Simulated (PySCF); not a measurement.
Ga(H)2(Me)(OH2) (CH7GaO), SMILES O.[CH3][GaH2] (of its parts, which are bonded in the computed structure), neutral, multiplicity 1.

Geometry: ωB97X-D3(BJ)/def2-SVP. The structure was generated by enumeration; whether it is a known compound was not checked.

These are PBE/def2-TZVPD run with PySCF values and carry that method's errors.

Symmetry labels are those of the subgroup Cs that the program uses (full group Cs).

### Question
List the valence orbital energies around the gap with their symmetry. (An estimate is asked for; the answer gives what the named calculation found.)

### Answer

```tsv
orbital	symmetry	energy (eV)
HOMO−7	A"	-14.94
HOMO−6	A'	-11.95
HOMO−5	A'	-10.18
HOMO−4	A"	-9.02
HOMO−3	A'	-9.00
HOMO−2	A'	-8.60
HOMO−1	A"	-6.35
HOMO	A'	-6.13
LUMO	A'	-1.62
LUMO+1	A'	-0.08
LUMO+2	A'	0.29
LUMO+3	A"	0.36
```
